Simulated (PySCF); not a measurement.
PySCF input for C₂H₆N₂OSi, SMILES C[Si@@H](N)OC#N, r2SCAN/def2-TZVP. Geometry optimised at r2SCAN-D4/def2-SVP. The structure was generated by enumeration; whether it is a known compound was not checked. The values are those of a single conformer.

```python
import numpy as np
from pyscf import gto, scf, dft, lo
from pyscf.data import radii
from pyscf.prop.polarizability import rks as pol

mol = gto.M(
    atom='''
    C    -1.27226386   -0.97426913   -0.97117407
    Si   -0.27267896    0.54038629   -0.59918075
    N    -1.23882046    1.91308124   -0.32409703
    O     0.61025915    0.16669021    0.86974684
    C     1.32835256   -0.88006525    1.02000012
    N     1.98388914   -1.83684567    1.17517503
    H    -2.03960608   -1.13492413   -0.19626587
    H    -0.63022509   -1.86946966   -0.99329903
    H    -1.77860455   -0.88714026   -1.94490256
    H     0.78152861    0.87548475   -1.58820662
    H    -2.10631265    1.86221875    0.20038083
    H    -0.84336112    2.84725793   -0.29765332
    ''',
    basis='def2-TZVP',
    charge=0,
    spin=0,
    max_memory=1600,
    verbose=4,
)
mf = dft.RKS(mol, xc='r2scan').density_fit(auxbasis='def2-universal-jkfit')
mf.grids.level = 4
mf.conv_tol = 1e-10
mf.max_cycle = 100
mf.kernel()
mf.analyze()

dm = mf.make_rdm1()
dma, dmb = (dm[0], dm[1]) if dm.ndim == 3 else (dm / 2, dm / 2)
S, Zs, sl = mol.intor('int1e_ovlp'), mol.atom_charges(), mol.aoslice_by_atom()[:, 2:]
def atom_sum(d, blocks=sl):
    return np.array([d[p0:p1].sum() for p0, p1 in blocks])
pop = {'Mulliken': (atom_sum(np.diag(dma @ S)), atom_sum(np.diag(dmb @ S)))}
for name, c in (('lowdin', lo.orth_ao(mol, 'lowdin', pre_orth_ao=None)), ('meta_lowdin', lo.orth_ao(mol, 'meta_lowdin'))):
    c = S @ c
    pop[name] = (atom_sum(np.diag(c.T @ dma @ c)), atom_sum(np.diag(c.T @ dmb @ c)))
orbo = mf.mo_coeff[:, mf.mo_occ > 0]
c = S @ lo.vec_lowdin(lo.iao.iao(mol, orbo), S)
ref = lo.iao.reference_mol(mol).aoslice_by_atom()[:, 2:]
pop['IAO'] = (atom_sum(np.diag(c.T @ dma @ c), ref), atom_sum(np.diag(c.T @ dmb @ c), ref))
for name, (a, b) in pop.items():
    print(name, 'charges', (Zs - a - b).round(4), 'spin', (a - b).round(4))
PS, RS = (dma + dmb) @ S, (dma - dmb) @ S
mayer = np.array([[(PS[a:b, c:d] * PS[c:d, a:b].T + RS[a:b, c:d] * RS[c:d, a:b].T).sum() for c, d in sl] for a, b in sl])
c = S @ lo.orth_ao(mol, 'lowdin', pre_orth_ao=None)
wa, wb = c.T @ dma @ c, c.T @ dmb @ c
wiberg = np.array([[2 * (wa[a:b, e:f]**2 + wb[a:b, e:f]**2).sum() for e, f in sl] for a, b in sl])
for i in range(mol.natm):
    for j in range(i):
        if max(mayer[i, j], wiberg[i, j]) > 0.1:
            print(f'bond order {mol.atom_symbol(j)}{j + 1}-{mol.atom_symbol(i)}{i + 1}: Mayer {mayer[i, j]:.3f}, Wiberg (Lowdin) {wiberg[i, j]:.3f}')
# multipoles about the centre of nuclear charge
Zn = np.array([gto.charge(mol.atom_pure_symbol(i)) for i in range(mol.natm)])
O = Zn @ mol.atom_coords() / Zn.sum()
R = mol.atom_coords() - O
with mol.with_common_orig(O):
    r, rr = mol.intor('int1e_r'), mol.intor('int1e_rr').reshape(3, 3, mol.nao, mol.nao)
dip = (Zs @ R - np.einsum('xij,ij->x', r, dma + dmb)) * 2.541746473
q2 = np.einsum('a,ax,ay->xy', Zs, R, R) - np.einsum('xyij,ij->xy', rr, dma + dmb)
quad = (1.5 * q2 - 0.5 * np.trace(q2) * np.eye(3)) * 1.3450342
print('dipole / D', dip.round(4), 'traceless quadrupole (Buckingham) / D A', quad.round(4))
# charges fitted to the electrostatic potential on shells of 1.4 to 2.0 van der Waals radii
rv = radii.VDW[Zn]
leb = dft.LebedevGrid.MakeAngularGrid(50)[:, :3]
pts = np.vstack([p for s in (1.4, 1.6, 1.8, 2.0) for i in range(mol.natm) for p in [mol.atom_coord(i) + s * rv[i] * leb]
                 for p in [p[(np.linalg.norm(p[:, None] - mol.atom_coords(), axis=2) >= s * rv - 1e-6).all(1)]]])
A = 1 / np.linalg.norm(pts[:, None] - mol.atom_coords(), axis=2)
V = A @ Zs - np.hstack([np.einsum('gij,ij->g', mol.intor('int1e_grids', grids=p), dma + dmb) for p in np.array_split(pts, 40)])
n = mol.natm
esp = np.linalg.solve(np.block([[A.T @ A, np.ones((n, 1))], [np.ones((1, n)), np.zeros((1, 1))]]), np.r_[A.T @ V, mol.charge])[:n]
print('ESP charges', esp.round(4))
p = pol.Polarizability(mf)
p.max_cycle_cphf = 60
try:
    alpha = p.polarizability()
except RuntimeError as err:
    print('polarisability failed:', err)
```

Output:

```
PySCF version 2.14.0

[INPUT] verbose = 4
[INPUT] num. atoms = 12
[INPUT] num. electrons = 54
[INPUT] charge = 0
[INPUT] spin (= nelec alpha-beta = 2S) = 0
[INPUT] symmetry False subgroup None
[INPUT] Mole.unit = angstrom
[INPUT] Symbol           X                Y                Z      unit          X                Y                Z       unit  Magmom
[INPUT]  1 C     -1.272263860000  -0.974269130000  -0.971174070000 AA   -2.404230253582  -1.841101827318  -1.835253011579 Bohr   0.0
[INPUT]  2 Si    -0.272678960000   0.540386290000  -0.599180750000 AA   -0.515288554331   1.021182089570  -1.132287516611 Bohr   0.0
[INPUT]  3 N     -1.238820460000   1.913081240000  -0.324097030000 AA   -2.341031386908   3.615199597643  -0.612454624485 Bohr   0.0
[INPUT]  4 O      0.610259150000   0.166690210000   0.869746840000 AA    1.153222658510   0.314998844546   1.643583325306 Bohr   0.0
[INPUT]  5 C      1.328352560000  -0.880065250000   1.020000120000 AA    2.510222535265  -1.663082294247   1.927520873823 Bohr   0.0
[INPUT]  6 N      1.983889140000  -1.836845670000   1.175175030000 AA    3.749007136099  -3.471135249393   2.220758955128 Bohr   0.0
[INPUT]  7 H     -2.039606080000  -1.134924130000  -0.196265870000 AA   -3.854296893198  -2.144695777860  -0.370888741899 Bohr   0.0
[INPUT]  8 H     -0.630225090000  -1.869469660000  -0.993299030000 AA   -1.190952816929  -3.532785655584  -1.877063126496 Bohr   0.0
[INPUT]  9 H     -1.778604550000  -0.887140260000  -1.944902560000 AA   -3.361075483405  -1.676452125475  -3.675333177365 Bohr   0.0
[INPUT] 10 H      0.781528610000   0.875484750000  -1.588206620000 AA    1.476875031412   1.654426403733  -3.001275541021 Bohr   0.0
[INPUT] 11 H     -2.106312650000   1.862218750000   0.200380830000 AA   -3.980354041207   3.519083421530   0.378664889313 Bohr   0.0
[INPUT] 12 H     -0.843361120000   2.847257930000  -0.297653320000 AA   -1.593721540906   5.380537693696  -0.562483254868 Bohr   0.0

nuclear repulsion = 283.22936330474
number of shells = 92
number of NR pGTOs = 341
number of NR cGTOs = 228
basis = def2-TZVP
ecp = {}


[settings echo left out]
init E= -554.504430790628
  HOMO = -0.335673697037141  LUMO = -0.0347411784064258  gap/eV = 8.18879
cycle= 1 E= -553.897583999129  delta_E= 0.607  |g|= 0.88  |ddm|= 2.75
  HOMO = -0.183573016458317  LUMO = 0.0203632078807809  gap/eV = 5.54939
cycle= 2 E= -553.520775028309  delta_E= 0.377  |g|= 1.57  |ddm|= 1.47
  HOMO = -0.24870460274539  LUMO = 0.00986293205602992  gap/eV = 7.03598
cycle= 3 E= -554.001627365195  delta_E= -0.481  |g|= 0.483  |ddm|= 1.08
  HOMO = -0.254414227001003  LUMO = 0.0013166412320796  gap/eV = 6.95879
cycle= 4 E= -554.050773942626  delta_E= -0.0491  |g|= 0.0997  |ddm|= 0.281
  HOMO = -0.261883390320574  LUMO = 0.00240262734802108  gap/eV = 7.19159
cycle= 5 E= -554.052482499318  delta_E= -0.00171  |g|= 0.0377  |ddm|= 0.0751
  HOMO = -0.260099822869154  LUMO = 0.0023446747263231  gap/eV = 7.14148
cycle= 6 E= -554.052782755129  delta_E= -0.0003  |g|= 0.00807  |ddm|= 0.0258
  HOMO = -0.259248417432355  LUMO = 0.0023871203657035  gap/eV = 7.11947
cycle= 7 E= -554.052798272546  delta_E= -1.55e-05  |g|= 0.00216  |ddm|= 0.0071
  HOMO = -0.259539674320605  LUMO = 0.00242232468340016  gap/eV = 7.12835
cycle= 8 E= -554.052799102796  delta_E= -8.3e-07  |g|= 0.000822  |ddm|= 0.00184
  HOMO = -0.259543450355304  LUMO = 0.00238467672656371  gap/eV = 7.12743
cycle= 9 E= -554.052799225837  delta_E= -1.23e-07  |g|= 0.000299  |ddm|= 0.000664
  HOMO = -0.259534877019241  LUMO = 0.00238798108285819  gap/eV = 7.12728
cycle= 10 E= -554.052799244821  delta_E= -1.9e-08  |g|= 4.88e-05  |ddm|= 0.000214
  HOMO = -0.259538791752376  LUMO = 0.00239046929008102  gap/eV = 7.12746
cycle= 11 E= -554.052799245298  delta_E= -4.76e-10  |g|= 2.6e-05  |ddm|= 5.66e-05
  HOMO = -0.259537765742977  LUMO = 0.00238991791890566  gap/eV = 7.12742
cycle= 12 E= -554.052799245442  delta_E= -1.44e-10  |g|= 2.88e-06  |ddm|= 1.91e-05
  HOMO = -0.259537681040896  LUMO = 0.00238998649360593  gap/eV = 7.12741
cycle= 13 E= -554.052799245443  delta_E= -5.68e-13  |g|= 2.04e-06  |ddm|= 3.75e-06
  HOMO = -0.259537748088199  LUMO = 0.00238985402925933  gap/eV = 7.12741
Extra cycle  E= -554.052799245436  delta_E= 6.82e-12  |g|= 6.15e-06  |ddm|= 4.18e-06
converged SCF energy = -554.052799245436
**** SCF Summaries ****
Total Energy =                        -554.052799245435722
Nuclear Repulsion Energy =             283.229363304739650
One-electron Energy =                -1322.436362020177512
Two-electron Energy =                  485.154199470002197
Two-electron Coulomb Energy =          541.468294518505104
DFT Exchange-Correlation Energy =      -56.314095048502914
HOMO-LUMO gap [eV] =                     7.127413090511124
**** MO energy ****
MO #1   energy= -65.8741542895811  occ= 2
MO #2   energy= -19.0267451000819  occ= 2
MO #3   energy= -14.1729954180531  occ= 2
MO #4   energy= -14.1367665676409  occ= 2
MO #5   energy= -10.1127172384018  occ= 2
[...]
pop of  1 Si 4f+0         0.00056
pop of  1 Si 4f+1         0.00065
pop of  1 Si 4f+2         0.00023
pop of  1 Si 4f+3         0.00056
pop of  2 N 1s            1.99992
pop of  2 N 2s            1.32780
pop of  2 N 3s            0.00147
pop of  2 N 4s            0.00192
pop of  2 N 5s            0.00010
pop of  2 N 2px           1.36457
pop of  2 N 2py           1.31549
pop of  2 N 2pz           1.68228
pop of  2 N 3px           0.00518
pop of  2 N 3py           0.00139
pop of  2 N 3pz           0.01879
pop of  2 N 4px           0.00109
pop of  2 N 4py           0.00129
pop of  2 N 4pz           0.00057
pop of  2 N 3dxy          0.00168
pop of  2 N 3dyz          0.00040
pop of  2 N 3dz^2         0.00191
pop of  2 N 3dxz          0.00182
pop of  2 N 3dx2-y2       0.00032
pop of  2 N 4dxy          0.00016
pop of  2 N 4dyz          0.00012
pop of  2 N 4dz^2         0.00021
pop of  2 N 4dxz          0.00012
pop of  2 N 4dx2-y2       0.00033
pop of  2 N 4f-3          0.00010
pop of  2 N 4f-2          0.00012
pop of  2 N 4f-1          0.00033
pop of  2 N 4f+0          0.00038
pop of  2 N 4f+1          0.00040
pop of  2 N 4f+2          0.00030
pop of  2 N 4f+3          0.00071
pop of  3 O 1s            1.99995
pop of  3 O 2s            1.59759
pop of  3 O 3s            0.00525
pop of  3 O 4s            0.00078
pop of  3 O 5s            0.00015
pop of  3 O 2px           1.63614
pop of  3 O 2py           1.54438
pop of  3 O 2pz           1.68782
pop of  3 O 3px           0.00409
pop of  3 O 3py           0.00337
pop of  3 O 3pz           0.00329
pop of  3 O 4px           0.00096
pop of  3 O 4py           0.00055
pop of  3 O 4pz           0.00180
pop of  3 O 3dxy          0.00327
pop of  3 O 3dyz          0.00167
pop of  3 O 3dz^2         0.00286
pop of  3 O 3dxz          0.00159
pop of  3 O 3dx2-y2       0.00144
pop of  3 O 4dxy          0.00023
pop of  3 O 4dyz          0.00015
pop of  3 O 4dz^2         0.00041
pop of  3 O 4dxz          0.00028
pop of  3 O 4dx2-y2       0.00011
pop of  3 O 4f-3          0.00022
pop of  3 O 4f-2          0.00023
pop of  3 O 4f-1          0.00013
pop of  3 O 4f+0          0.00006
pop of  3 O 4f+1          0.00022
pop of  3 O 4f+2          0.00009
pop of  3 O 4f+3          0.00032
pop of  4 C 1s            1.99991
pop of  4 C 2s            0.83724
pop of  4 C 3s            0.01162
pop of  4 C 4s            0.00154
pop of  4 C 5s            0.00034
pop of  4 C 2px           0.94395
pop of  4 C 2py           0.90970
pop of  4 C 2pz           0.97333
pop of  4 C 3px           0.00714
pop of  4 C 3py           0.01356
pop of  4 C 3pz           0.00312
pop of  4 C 4px           0.00048
pop of  4 C 4py           0.00069
pop of  4 C 4pz           0.00024
pop of  4 C 3dxy          0.00215
pop of  4 C 3dyz          0.00294
pop of  4 C 3dz^2         0.00074
pop of  4 C 3dxz          0.00172
pop of  4 C 3dx2-y2       0.00439
pop of  4 C 4dxy          0.00022
pop of  4 C 4dyz          0.00018
pop of  4 C 4dz^2         0.00022
pop of  4 C 4dxz          0.00012
pop of  4 C 4dx2-y2       0.00026
pop of  4 C 4f-3          0.00126
pop of  4 C 4f-2          0.00094
pop of  4 C 4f-1          0.00112
pop of  4 C 4f+0          0.00052
pop of  4 C 4f+1          0.00057
pop of  4 C 4f+2          0.00020
pop of  4 C 4f+3          0.00288
pop of  5 N 1s            1.99992
pop of  5 N 2s            1.58918
pop of  5 N 3s            0.01616
pop of  5 N 4s            0.00040
pop of  5 N 5s            0.00014
pop of  5 N 2px           1.24298
pop of  5 N 2py           1.32134
pop of  5 N 2pz           1.14452
pop of  5 N 3px           0.00192
pop of  5 N 3py           0.00202
pop of  5 N 3pz           0.00151
pop of  5 N 4px           0.00050
pop of  5 N 4py           0.00099
pop of  5 N 4pz           0.00009
pop of  5 N 3dxy          0.00635
pop of  5 N 3dyz          0.00218
pop of  5 N 3dz^2         0.00229
pop of  5 N 3dxz          0.00110
pop of  5 N 3dx2-y2       0.00353
pop of  5 N 4dxy          0.00026
pop of  5 N 4dyz          0.00005
pop of  5 N 4dz^2         0.00009
pop of  5 N 4dxz          0.00003
pop of  5 N 4dx2-y2       0.00009
pop of  5 N 4f-3          0.00020
pop of  5 N 4f-2          0.00014
pop of  5 N 4f-1          0.00023
pop of  5 N 4f+0          0.00009
pop of  5 N 4f+1          0.00011
pop of  5 N 4f+2          0.00003
pop of  5 N 4f+3          0.00058
pop of  6 H 1s            0.85249
pop of  6 H 2s            0.00403
pop of  6 H 3s            0.00221
pop of  6 H 2px           0.00034
pop of  6 H 2py           0.00017
pop of  6 H 2pz           0.00029
pop of  7 H 1s            0.83884
pop of  7 H 2s            0.00422
pop of  7 H 3s            0.00237
pop of  7 H 2px           0.00024
pop of  7 H 2py           0.00053
pop of  7 H 2pz           0.00005
pop of  8 H 1s            0.84675
pop of  8 H 2s            0.00391
pop of  8 H 3s            0.00222
pop of  8 H 2px           0.00019
pop of  8 H 2py           0.00013
pop of  8 H 2pz           0.00046
pop of  9 H 1s            1.10768
pop of  9 H 2s            0.00437
pop of  9 H 3s            0.00080
pop of  9 H 2px           0.00255
pop of  9 H 2py           0.00038
pop of  9 H 2pz           0.00200
pop of  10 H 1s           0.73919
pop of  10 H 2s           0.00550
pop of  10 H 3s           0.00384
pop of  10 H 2px          0.00077
pop of  10 H 2py          0.00014
pop of  10 H 2pz          0.00142
pop of  11 H 1s           0.73464
pop of  11 H 2s           0.00571
pop of  11 H 3s           0.00388
pop of  11 H 2px          0.00046
pop of  11 H 2py          0.00056
pop of  11 H 2pz          0.00129
 [note: PySCF takes these on meta-Lowdin orbitals]
 ** Mulliken atomic charges  **
charge of    0C =     -0.63639
charge of    1Si =      1.10397
charge of    2N =     -0.73127
charge of    3O =     -0.49939
charge of    4C =      0.27672
charge of    5N =     -0.33902
charge of    6H =      0.14047
charge of    7H =      0.15375
charge of    8H =      0.14634
charge of    9H =     -0.11779
charge of   10H =      0.24913
charge of   11H =      0.25347
Dipole moment(X, Y, Z, Debye): -4.30784,  3.78742, -1.86776
Mulliken charges [-0.4788  0.5599 -0.6326 -0.3073  0.1506 -0.2076  0.1348  0.159   0.141
 -0.0196  0.2486  0.2521] spin [0. 0. 0. 0. 0. 0. 0. 0. 0. 0. 0. 0.]
lowdin charges [-0.4307  0.1619 -0.2288  0.2054 -0.4136 -0.0244  0.1389  0.1456  0.138
 -0.0266  0.1666  0.1676] spin [0. 0. 0. 0. 0. 0. 0. 0. 0. 0. 0. 0.]
meta_lowdin charges [-0.6364  1.104  -0.7313 -0.4994  0.2767 -0.339   0.1405  0.1538  0.1463
 -0.1178  0.2491  0.2535] spin [0. 0. 0. 0. 0. 0. 0. 0. 0. 0. 0. 0.]
IAO charges [-0.7754  1.2718 -0.8605 -0.5217  0.3094 -0.3716  0.1689  0.1827  0.1752
 -0.1485  0.2825  0.2873] spin [0. 0. 0. 0. 0. 0. 0. 0. 0. 0. 0. 0.]
bond order C1-Si2: Mayer 1.034, Wiberg (Lowdin) 1.228
bond order Si2-N3: Mayer 1.258, Wiberg (Lowdin) 1.588
bond order Si2-O4: Mayer 0.847, Wiberg (Lowdin) 1.169
bond order Si2-C5: Mayer 0.033, Wiberg (Lowdin) 0.206
bond order O4-C5: Mayer 1.217, Wiberg (Lowdin) 1.935
bond order O4-N6: Mayer 0.113, Wiberg (Lowdin) 0.243
bond order C5-N6: Mayer 2.906, Wiberg (Lowdin) 3.320
bond order C1-H7: Mayer 0.938, Wiberg (Lowdin) 0.890
bond order Si2-H7: Mayer 0.030, Wiberg (Lowdin) 0.103
bond order C1-H8: Mayer 0.938, Wiberg (Lowdin) 0.886
bond order Si2-H8: Mayer 0.025, Wiberg (Lowdin) 0.100
bond order C1-H9: Mayer 0.942, Wiberg (Lowdin) 0.893
bond order Si2-H10: Mayer 0.958, Wiberg (Lowdin) 0.894
bond order Si2-H11: Mayer 0.028, Wiberg (Lowdin) 0.102
bond order N3-H11: Mayer 0.907, Wiberg (Lowdin) 0.946
bond order Si2-H12: Mayer 0.024, Wiberg (Lowdin) 0.102
bond order N3-H12: Mayer 0.912, Wiberg (Lowdin) 0.947
dipole / D [-4.3078  3.7874 -1.8678] traceless quadrupole (Buckingham) / D A [[-1.9449  8.5969 -7.2441]
 [ 8.5969  1.9104  7.5209]
 [-7.2441  7.5209  0.0345]]
ESP charges [-0.7825  0.944  -1.0855 -0.3666  0.4989 -0.558   0.2261  0.1982  0.2101
 -0.1321  0.4274  0.4199]
Isotropic polarizability 62.4171066149
Polarizability anisotropy 14.4601306028
```

The calculation finished and met its thresholds. The polarisabilities are in bohr³. The anisotropy that PySCF prints uses only the diagonal elements of the tensor in the input frame (63.75, 70.02, 53.48). The off-diagonal elements are large here (xy −10.39, xz 5.49, yz −4.32), so the true, rotation-invariant anisotropy is considerably larger than the printed 14.46.

Cost: around 8 core-minutes (rough).
